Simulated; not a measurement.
A set of 12 reactions (substitution), with CCSD(T)/CBS values in kJ/mol:

```csv
reaction,ΔE
`CB(C)S` + `[CH3][GeH]([SH])[Cl]` → `C[S][GeH]([CH3])[Cl]` + `CBS`,63.4
`NC(S)C=O` + `BO` → `BOC(N)S` + `C=O`,52.1
`FC(F)C(F)(F)F` + HCl → `FC(Cl)C(F)(F)F` + H–F,3.3
`F[CH2][GeH]([F])[SiH3]` + `[NH2][AlH2]` → `FC[NH][AlH2]` + `[F][GeH2][SiH3]`,13.3
`ClC(Br)Br` + HBr → `BrC(Br)Br` + HCl,-6.5
`CCCCCC(C)C` + `[OH][AlH][I]` → `CC[O][AlH][I]` + `CCCC(C)C`,46.2
`C[SiH2]CSS` + NH₃ → `NCSS` + `C[SiH3]`,59.9
`CCCCC(=O)O` + H₂S → `O=C(O)CS` + `CCC`,25.3
`FCC([SiH3])Br` + H–F → `FCC(F)Br` + SiH₄,85.3
`O=C=C(O)F` + NH₃ → `NC(F)=C=O` + H₂O,-43.3
`CCCBN` + CH₃OH → `CCCOC` + `BN`,57.9
`CO[Si](C)(O)Br` + `BC(=C)S` → `BC(=C)SC` + `CO[SiH](O)Br`,63.6
```

Gas-phase electronic energies from the program, PBE0-D4/def2-TZVP geometries. CCSD(T)/CBS is the MP2 limit (def2-TZVPP, def2-QZVPP) plus CCSD(T) − MP2 in def2-TZVPP, frozen cores. This one scheme is used for every species. DFT in def2-TZVPP. B3LYP here is the variant with VWN-RPA as its local correlation; programs differ in this. def2 core potentials past Kr. For Br, Ge, I outer-core shells are correlated without core-valence functions, which leaves a few kJ/mol of doubt a bond. Scalar relativity is left out up to krypton. One conformer a species, not always the lowest.

Problem. Give the mean, mean absolute and largest difference (level minus CCSD(T)/CBS, kJ/mol) for: r2SCAN-D4, PBE0-D4, B3LYP-D4, ωB97X-V, B2PLYP, r2SCAN, PBE0, MP2/def2-TZVPP, CCSD(T)/def2-TZVPP, MP2/def2-QZVPP, SCS-MP2/def2-QZVPP, HF/CBS(def2), MP2/CBS(def2), CCSD/CBS(def2). (Best estimate.)

Solution. The program gave:
| level | mean | mean absolute | largest |
| --- | --- | --- | --- |
| r2SCAN-D4 | -1.9 | 5.7 | -21.7 |
| PBE0-D4 | -1.7 | 3.9 | -13.3 |
| B3LYP-D4 | -4.1 | 6.3 | -20.4 |
| ωB97X-V | -2.8 | 6.1 | -21.3 |
| B2PLYP | -3.6 | 6.0 | -18.9 |
| r2SCAN | -2.3 | 6.4 | -23.4 |
| PBE0 | -2.7 | 5.9 | -19.4 |
| MP2/def2-TZVPP | 0.5 | 2.0 | 5.4 |
| CCSD(T)/def2-TZVPP | -0.7 | 3.2 | -7.7 |
| MP2/def2-QZVPP | 0.8 | 3.4 | 10.0 |
| SCS-MP2/def2-QZVPP | -1.6 | 1.7 | -3.1 |
| HF/CBS(def2) | -5.4 | 12.2 | -34.1 |
| MP2/CBS(def2) | 1.2 | 4.6 | 13.1 |
| CCSD/CBS(def2) | 0.2 | 0.9 | 3.6 |

The largest T1 diagnostic in the set is 0.016, for `O=C=C(O)F` (customary mark 0.02).

CCSD(T)/CBS is a level of theory with its own doubt, and the functionals carry their triple-zeta basis error, so these figures describe this set and don't rank the functionals.

Wall-clock times of runs on species here (2 to 26 atoms): PBE0-D4/def2-TZVPP single point (45 runs), 0.15 to 12 s each on 2 to 6 threads, plus one NVIDIA H100 GPU for 5 of the runs; wB97X-V/def2-TZVPP single point (45 runs), 0.4 to 18 s each on 2 to 6 threads, plus one NVIDIA H100 GPU for 5 of the runs; MP2/def2-QZVPP single point (31 runs), 3.1 to 42 s each on 2 to 6 threads, plus one NVIDIA H100 GPU for 8 of the runs; PBE0-D4/def2-TZVP vibrational analysis (31 runs), 0.8 s to 3.6 min each on 2 to 4 threads, plus one NVIDIA H100 GPU for 2 of the runs. They ran on various AMD EPYC, Arm Neoverse and Intel Xeon processors (where recorded). Some hosts and some GPUs were shared, so the times are rough. The program was a development build.
